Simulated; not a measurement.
Ideal-gas functions of ClFGeH2, SMILES `[F][GeH2][Cl]` at 400 K and 1 bar, from a frequency run at PBE0-D4/def2-TZVP.

Molar mass 129.08 g/mol, point group Cs (symmetry number 1), electronic degeneracy 1, moments of inertia 40.021, 146.048, 179.194 u Å². Harmonic wavenumbers (cm⁻¹, unscaled): 194, 443, 551, 644, 713, 797, 854, 2198, 2214.

Use S(trans) = R[1.5 ln M + 2.5 ln T − 1.1517]; rotational temperatures θ = 24.2544 K / I; S(rot) = R[ln(√π/σ · √(T³/θAθBθC)) + 1.5]; for each mode x = 1.438777 ν̃/T, S = R[x/(eˣ − 1) − ln(1 − e⁻ˣ)] and H = RT x/(eˣ − 1); 1 cm⁻¹ = 0.0119627 kJ/mol; R = 8.31446 J/(mol·K).

By hand: the entropy, in J/(mol·K).

Translation 175.6. Rotation: θ = 0.606, 0.1661, 0.1354 K, giving 109.8. Vibration, mode by mode: 11.47, 5.27, 3.87, 2.97, 2.44, 1.92, 1.64, 0.03, 0.03, in all 29.6. Electronic 0.0. Sum 315.0 J/(mol·K).

By hand: H − E and G − E in kJ/mol, counted from the electronic energy.

Zero-point energy ½ × 8608 × 0.0119627 = 51.5; thermal vibration 7.3; translation, rotation and pV give 4 RT = 13.3. H − E = 72.1 kJ/mol, and G − E = 72.1 − 400 × 315.0/1000 = -53.9 kJ/mol.

Vibration gives 9 % of the entropy.

Wall-clock times of runs on this molecule (5 atoms): PBE0-D4/def2-TZVP relaxation, 13 s; PBE0-D4/def2-TZVP vibrational analysis, 28 s. They ran on 2 threads (processor not recorded). The program was a development build.
